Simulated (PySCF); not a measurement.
## Highest orbital energy against ionisation energy along the halogens

Calculated with PySCF 2.14, no spin-orbit coupling. Each cell gives −ε(HOMO) / ΔSCF in eV; NIST values include spin-orbit coupling, (s) semi-empirical, (t) theoretical.

| species | UHF | LDA | PBE | PBE0 | r2SCAN | NIST (lowest levels) |
| --- | --- | --- | --- | --- | --- | --- |
| F+ (aug-cc-pVTZ with one added diffuse shell each of s, p, d, f type, non-relativistic) | 35.648 / 33.392 | 26.180 / 35.258 | 26.461 / 35.424 | 29.038 / 35.254 | 27.047 / 35.111 | 34.971 |
| Cl+ (aug-cc-pV(T+d)Z with one added diffuse shell each of s, p, d, f type, non-relativistic) | 23.653 / 22.594 | 18.339 / 23.965 | 18.373 / 23.849 | 19.954 / 23.844 | 18.731 / 23.813 | 23.814 |
| Br+ (aug-cc-pVTZ-PP with one added diffuse shell each of s, d, f type with ECP10MDF, ECP) | 21.082 / 20.231 | 16.552 / 21.568 | 16.454 / 21.303 | 17.866 / 21.329 | 16.846 / 21.401 | 21.591 |
| I+ (aug-cc-pVTZ-PP with one added diffuse shell each of d, f type with ECP28MDF, ECP) | 18.366 / 17.662 | 14.679 / 19.012 | 14.522 / 18.704 | 15.732 / 18.722 | 14.822 / 18.733 | 19.131 |
| At+ (aug-cc-pVTZ-PP with one added diffuse shell each of d, f type with ECP60MDF, ECP) | 17.288 / 16.642 | 13.942 / 18.059 | 13.742 / 17.720 | 14.873 / 17.721 | 13.994 / 17.667 | 17.88 ± 0.02 (s) |

Q: How far is −ε(HOMO) from ΔSCF on average for each method, and why?

A: UHF 1.10 eV; LDA -5.63 eV; PBE -5.49 eV; PBE0 -3.88 eV; r2SCAN -5.06 eV. Hartree-Fock orbital energies lack relaxation and so exceed the ΔSCF value; semilocal functionals have convex E(N) from self-interaction, so their HOMO lies far too high; exact exchange moves hybrids part of the way back.
